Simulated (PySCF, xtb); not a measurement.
C5H7F, SMILES C1[C@@H]([C@H](C)C=1)F.

Harmonic wavenumbers (cm⁻¹) from GFN2-xTB run with xtb at its own minimum, in rising order: 149, 190, 224, 355, 425, 566, 799, 828, 833, 871, 927, 994, 1023, 1040, 1076, 1117, 1161, 1186, 1197, 1249, 1293, 1310, 1406, 1486, 1492, 1654, 2922, 2942, 3034, 3039, 3048, 3125, 3146.

Problem. What does PBE-D3(BJ)/def2-SVP run with PySCF give at its own minimum? (An estimate is asked for; the answer gives what the named calculation found.)

Solution. 156, 208, 235, 359, 427, 563, 735, 777, 842, 864, 929, 963, 991, 1005, 1051, 1107, 1150, 1169, 1197, 1270, 1305, 1318, 1341, 1413, 1417, 1597, 2956, 2968, 2975, 3063, 3076, 3106, 3142. Paired by order, the mean absolute difference is 26 cm⁻¹ and the zero-point energies are 65.9 and 65.3 kcal/mol.
